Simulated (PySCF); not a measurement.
C2H5S (SMILES [CH2]CS), doublet, at a GFN2-xTB geometry; PBE/pcseg-1 (PySCF).

The PySCF input:
```python
from pyscf import gto, scf, dft

mol = gto.Mole()
mol.atom = '''
    C     1.615395    0.639435   -0.035123
    C     0.218789    0.893465    0.000220
    S    -0.811370   -0.790304    0.021020
    H    -1.991366   -0.178711   -0.048410
    H    -0.129276    1.368355    0.913181
    H    -0.173368    1.363973   -0.897159
    H     2.161515    0.459350    0.871966
    H     2.109314    0.434499   -0.966485
'''
mol.basis = 'pcseg-1'
mol.charge = 0
mol.spin = 1
mol.verbose = 3
mol.build()

mf = dft.UKS(mol)
mf.xc = 'pbe'
mf.kernel()
mf.analyze()
```

It wrote (shortened):

```
converged SCF energy = -477.022629659577  <S^2> = 0.75400992  2S+1 = 2.0040059
**** MO energy ****
                             alpha | beta                alpha | beta
MO #1   energy= -88.0259257678475  | -88.0247404440953  occ= 1 | 1
MO #2   energy= -9.92749187603867  | -9.92864282871268  occ= 1 | 1
MO #3   energy= -9.91027816454135  | -9.89751335187879  occ= 1 | 1
MO #4   energy= -7.66224337589076  | -7.66102221360619  occ= 1 | 1
MO #5   energy= -5.69025673782837  | -5.68796258668237  occ= 1 | 1
MO #6   energy= -5.68598996403756  | -5.68432569880306  occ= 1 | 1
MO #7   energy= -5.67639031671767  | -5.6755266383994   occ= 1 | 1
MO #8   energy= -0.737241082184749 | -0.726182849529992 occ= 1 | 1
MO #9   energy= -0.64423517602196  | -0.631059563409421 occ= 1 | 1
MO #10  energy= -0.545702020529252 | -0.53376203213403  occ= 1 | 1
MO #11  energy= -0.440838221536773 | -0.435796179370222 occ= 1 | 1
MO #12  energy= -0.40009797077738  | -0.393426263209161 occ= 1 | 1
MO #13  energy= -0.371943637070202 | -0.363256837406174 occ= 1 | 1
MO #14  energy= -0.341852520267525 | -0.33690526728266  occ= 1 | 1
MO #15  energy= -0.304792039616255 | -0.297307533610975 occ= 1 | 1
MO #16  energy= -0.20575828673549  | -0.202746764112466 occ= 1 | 1
MO #17  energy= -0.191713194923315 | -0.125894505642146 occ= 1 | 0
MO #18  energy= -0.0273134724976711 | -0.0217646651113488 occ= 0 | 0
MO #19  energy= 0.0185784048939337 | 0.0283065647379437 occ= 0 | 0
MO #20  energy= 0.042250287289987  | 0.0473207711491037 occ= 0 | 0
MO #21  energy= 0.0580329218915714 | 0.0600039472991569 occ= 0 | 0
MO #22  energy= 0.0687672434731614 | 0.0742670411501272 occ= 0 | 0
MO #23  energy= 0.124205467545544  | 0.127044237145611  occ= 0 | 0
MO #24  energy= 0.189545510272381  | 0.197237772318169  occ= 0 | 0
MO #25  energy= 0.249333403342975  | 0.257435025977696  occ= 0 | 0

To work with the spin densities directly, `use mulliken_meta_spin()` only printing them here.

 ** Mulliken spin pop alpha/beta on meta-lowdin orthogonal AOs **
 ** Mulliken Spin Density (per atom)  **
spin density of  0 C =      0.88323
spin density of  1 C =     -0.05848
spin density of  2 S =      0.18308
spin density of  3 H =      0.00685
spin density of  4 H =      0.01291
spin density of  5 H =      0.01521
spin density of  6 H =     -0.02140
spin density of  7 H =     -0.02140
 ** Mulliken pop alpha/beta on meta-lowdin orthogonal AOs **
 ** Mulliken atomic charges   ( Nelec_alpha | Nelec_beta ) **
charge of  0C =     -0.20089  (     3.54206      2.65883 )
charge of  1C =     -0.19425  (     3.06788      3.12637 )
charge of  2S =     -0.17110  (     8.17709      7.99401 )
charge of  3H =      0.09199  (     0.45743      0.45058 )
charge of  4H =      0.12243  (     0.44524      0.43233 )
charge of  5H =      0.12256  (     0.44632      0.43112 )
charge of  6H =      0.11457  (     0.43201      0.45341 )
charge of  7H =      0.11469  (     0.43196      0.45335 )
Dipole moment(X, Y, Z, Debye):  0.13812,  1.73481, -0.06609
```
